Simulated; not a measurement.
Problem. The mean radii <r> (bohr) of the occupied orbitals of an atom or ion are listed with their occupations. Method: non-relativistic Kohn-Sham, exchange-only LDA, spin-polarised, spherical densities, point nucleus; computed with a radial shooting solver on a logarithmic mesh with Libxc functionals.

orbital  occ.      <r>
1s up       1  0.01760
1s down     1  0.01760
2s up       1  0.07386
2s down     1  0.07386
2p up       3  0.06233
2p down     3  0.06233
3s up       1   0.1850
3s down     1   0.1850
3p up       3   0.1758
3p down     3   0.1758
3d up       5   0.1528
3d down     5   0.1528
4s up       1   0.4007
4s down     1   0.4007
4p up       3   0.4017
4p down     3   0.4017
4d up       5   0.4020
4d down     5   0.4020
4f up       7   0.3995
4f down     7   0.3994
5s up       1   0.8594
5s down     1   0.8588
5p up       3   0.9089
5p down     3   0.9074
5d up       5    1.062
5d down     5    1.054
6s up       1    1.981
6s down     1    1.965
6p up       3    2.226

Name the element and its charge. Open shells, if any, are filled with parallel spins first.

Solution. Z = 86, radon, charge +3: Rn3+ in [Hg] 6p3. The 1s radius gives Z: for a bare nucleus <r> = 1.5/Z, 0.01744 bohr for Z = 86, and screening makes it slightly larger (0.01760 here). The occupations add up to 83, and the charge is Z minus that.

Time and hardware: the run behind this took 0.42 s of wall time on one thread (processor not recorded).
